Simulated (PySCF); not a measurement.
Precursor series Zr OCH3-Br. Gas-phase values, no solvent. One relaxed conformer stands for each flexible species; it need not be the lowest.

The charge on the central atom (Mulliken) from two functionals at the same geometries (r2SCAN-D4/def2-SVP), both in PySCF: PBE-D3(BJ)/def2-TZVP and B3LYP-D3(BJ)/def2-TZVP. B3LYP has the VWN-RPA correlation part, as in Gaussian. 

```tsv
species	B3LYP-D3(BJ)/def2-TZVP (e)
0 of 4 OCH3 replaced by Br ([Zr(OCH3)4])	1.73
1 of 4 OCH3 replaced by Br ([Zr(OCH3)3(Br)])	1.65
2 of 4 OCH3 replaced by Br ([Zr(OCH3)2(Br)2])	1.54
3 of 4 OCH3 replaced by Br	1.42
4 of 4 OCH3 replaced by Br ([Zr(Br)4])	1.25
```

Question: What does PBE-D3(BJ)/def2-TZVP give for each?

Answer: 
- 0 of 4 OCH3 replaced by Br ([Zr(OCH3)4]): 1.50
- 1 of 4 OCH3 replaced by Br ([Zr(OCH3)3(Br)]): 1.45
- 2 of 4 OCH3 replaced by Br ([Zr(OCH3)2(Br)2]): 1.37
- 3 of 4 OCH3 replaced by Br: 1.27
- 4 of 4 OCH3 replaced by Br ([Zr(Br)4]): 1.14
Over these rows, drawn at random from the members with no instability flagged (it was tested for open shells, ions and some series alone), PBE minus B3LYP-D3(BJ): mean -0.17 e, from -0.23 e to -0.11 e.
